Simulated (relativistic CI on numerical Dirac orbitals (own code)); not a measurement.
# The 6d ions of charge 5+

These numbers are calculated, not measured: Dirac-Coulomb-Breit CI, KLI orbitals optimised for each configuration, model QED, valence Slater integrals scaled by 0.75 (own radial code, finite nucleus).

Each species is treated in one configuration, given outside its closed core, with all valence electrons in the open shell. Radial values are for the open shell of highest l, unscaled and averaged over j; ζ includes the Breit term. Labels give the leading LS character, summed over repeated terms.

```tsv
Ion	Configuration	Its lowest level	LS weight (%)	⟨r⟩ (bohr)	⟨r²⟩ (bohr²)	Next level	E (cm⁻¹)	ζ (cm⁻¹)
Sg5+	6d	²D3/2	100	1.81	3.685	²D5/2	14693	5863
Bh5+	6d²	³F2	82	1.756	3.467	³P0	13023	6690
Hs5+	6d³	⁴F3/2	63	1.703	3.262	⁴F5/2	13288	7570
Mt5+	6d⁴	³P0	53	1.653	3.073	⁵D1	14367	8502
Ds5+	6d⁵	J = 5/2 (mixed)	31	1.606	2.901	J = 5/2 (mixed)	15386	9487
Rg5+	6d⁶	J = 4 (mixed)	45	1.561	2.743	J = 2 (mixed)	5363.4	10530
Cn5+	6d⁷	⁴F9/2	66	1.519	2.598	J = 3/2 (mixed)	9170.8	11620
```

Time and hardware: 7 timed runs behind this needed 0.18 to 0.19 s of wall time each (median 0.18 s), on one thread (processor not recorded).
